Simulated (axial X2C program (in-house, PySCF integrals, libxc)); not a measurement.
# Which molecule has these constants?

Computed with an in-house relativistic program for diatomic molecules, spin-free (one-electron X2C) or two-component (2c: spin–orbit coupling with atomic mean-field Coulomb and Gaunt terms, which also bring small scalar terms), in Dyall basis sets with cores contracted in-house; open shells are unrestricted.

A two-component PBE0 calculation in a Dyall 3-zeta basis gave Re = 2.122 Å, ωe = 555.4 cm⁻¹, dipole magnitude 4.69 D, Ω = 3/2.

**Question.** Which molecule is it?
A. DbS
B. TaS
C. VS
D. NbS

**Answer.** D. The others have DbS 2.172 Å and 536.6 cm⁻¹ (Ω = 3/2); VS 2.043 Å and 557.1 cm⁻¹ (Ω = 3/2); TaS 2.099 Å and 570.4 cm⁻¹ (Ω = 3/2).

Each entry is the lowest single determinant of a limited PBE0 search at one distance. De goes to single-determinant-based atoms at the same level (for ions the charge split of lowest energy) and is withheld (n/a) where an atom does not fit its ground term or J level. Main or longest-lived isotopes. One determinant is a doubtful description, or other states lie close, for NbS, VS, TaS; these need not be ground states, and all values refer to the states named. With several unpaired electrons the Ω given is that of one determinant, not necessarily of the lowest component. Some light 2c atoms are not at their ground J level, so De misses part of their lowering (0.04 eV or less). The functionals have no current term, which raises determinants with orbital currents.

Cost: 4 timed runs behind this (inputs of 2 atoms) needed 7.3 to 25 s of wall time each, on 1 to 2 threads of Arm Neoverse V1. The hosts were shared, so the times are rough.
